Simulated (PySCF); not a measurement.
Gas-phase reaction: 2 SnO2 + 3 C4H6 (butadiene) → Sn2O2 + 6 H + 2 C6H5OH (phenol)

Method: PySCF energies (xtb for GFN2) plus ideal-gas RRHO corrections (1 bar). † marks an energy on the PBE0/def2-TZVP geometry and frequencies; other levels use their own. Open shells (unrestricted): H (multiplicity 2); the rest are closed-shell singlets. GFN2 has no spin-polarisation term. B3LYP is the form with VWN-RPA correlation. Sn: scalar-relativistic def2 core potential, no spin-orbit coupling. SnO2, Sn2O2: computed as isolated molecules; such fragments, hydroxides, amides, oligomers or adducts are transient or little studied in the gas. The harmonic model lacks anharmonicity and excited electronic states, which grow with temperature; levels with a mode under 35 cm⁻¹ are left out. Internal rotation in C4H6 (butadiene), C6H5OH (phenol) is treated as a harmonic vibration of one conformer, which makes the entropy rough.

ΔH° and ΔS° at 298 K: B3LYP/def2-TZVP† 497 kJ, 285 J/K; BLYP/def2-TZVP† 584 kJ, 285 J/K; GFN2-xTB 641 kJ, 274 J/K.

### Question
With the heat capacities included, give log10 K (1 bar) at 800, 1200, 1600, 2000, 2500 K from B3LYP/def2-TZVP†, BLYP/def2-TZVP†, GFN2-xTB.

### Answer
```json
[
 {"T (K)": "800", "B3LYP/def2-TZVP†": "-16.2", "BLYP/def2-TZVP†": "-21.9", "GFN2-xTB": "-26.2"},
 {"T (K)": "1200", "B3LYP/def2-TZVP†": "-4.5", "BLYP/def2-TZVP†": "-8.3", "GFN2-xTB": "-11.4"},
 {"T (K)": "1600", "B3LYP/def2-TZVP†": "1.5", "BLYP/def2-TZVP†": "-1.3", "GFN2-xTB": "-3.8"},
 {"T (K)": "2000", "B3LYP/def2-TZVP†": "5.2", "BLYP/def2-TZVP†": "2.9", "GFN2-xTB": "0.8"},
 {"T (K)": "2500", "B3LYP/def2-TZVP†": "8.2", "BLYP/def2-TZVP†": "6.4", "GFN2-xTB": "4.6"}
]
```
